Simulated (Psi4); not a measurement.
Br2Zn, singlet, geometry from GFN2-xTB (such geometries of metal compounds can be far from the true shape).

Here is a job for Psi4.
```
memory 2 GB

molecule mol {
0 1
Zn   -0.008122   -0.011950   -0.013266
Br   -0.246643    1.763511   -1.425205
Br    0.253605   -1.753268    1.436576
}

set {
  basis sto-3g
  reference rhf
  scf_type pk
  puream true
  d_convergence 1e-8
}

energy('scf')
print_variables()
```

Problem. Give the total energy at the level HF/STO-3G (Psi4 1.11).

Solution. -6846.693382 Ha

Problem. Estimate the number of basis functions that HF/STO-3G returns for this input.

Solution. 54

Problem. What is the computed dipole moment (HF/STO-3G)?

Solution. 0.04 D

Problem. Give the nuclear repulsion energy at the level HF/STO-3G.

Solution. 629.3072 Eh
